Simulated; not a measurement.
Relaxed structures of CH4BClSi, singlet (PBE0-D4/def2-TZVP; forces vanish, vibrations not checked; lower isomers may exist, and structures with a doubtful reference or unclear bonds are left out; Å). Computed with an electronic-structure code (basis: def2-TZVPP); correlated methods freeze the cores.

Q: Rank them by CCSD(T) energy, lowest first, and give each one's height above the lowest. Links in brackets join atoms within 1.22 times the sum of their covalent radii (1.1 for two metals). (Judge from chemistry; the value comes from the calculation.)
A.
CH₄BClSi ([SiH2][CH][BH][Cl])
```
8
angstrom
Si 0.1001 1.4142 -0.2262
C 0.3238 -0.2574 -0.5262
B -0.2661 -1.1936 0.4941
Cl -0.1265 -2.9456 0.3326
H 0.5946 2.5055 -1.0975
H -0.6292 1.8936 0.9648
H 0.8590 -0.6112 -1.4019
H -0.8558 -0.8055 1.4604
```
B.
a complex of CH₃BSi ([BH]1[CH][SiH]1) + HCl
```
8
angstrom
Si 0.5744 0.2148 0.0661
C -0.6283 -0.4688 -0.9849
B -1.2255 -0.2968 0.3545
Cl 2.1670 -2.4044 0.5702
H 1.9308 0.7671 -0.1906
H 0.9953 -2.6897 0.1306
H -0.9452 -0.8172 -1.9601
H -2.1781 -0.4186 1.0508
```
C.
a complex of CH₃BSi ([BH][C][SiH2]) + HCl
```
8
angstrom
Si 0.5381 0.9273 0.0445
C -0.5364 -0.2563 0.5644
B -1.5561 -0.9517 1.1178
Cl 1.1177 -2.7607 -0.8441
H 1.7430 0.6460 -0.7646
H 0.3851 2.3692 0.3450
H 0.3491 -1.8839 -0.2300
H -2.4171 -1.6044 1.5759
```

A: Computed: A (0.00 kcal/mol), B (55.11 kcal/mol), C (61.62 kcal/mol). Heights count from the lowest.

The T1 diagnostic stays at or below 0.014.

For scale, one of the runs: CCSD(T)/def2-TZVPP, 202 basis functions, launched by `dft run in.yaml --threads 2 --pin off --events-out ev --progress --plain --max-ram 4352MiB`. Hardware: 2 CPU threads of an Intel Xeon Platinum 8259CL, shared host. Wall time 45 s; peak host memory 2.4 GiB.
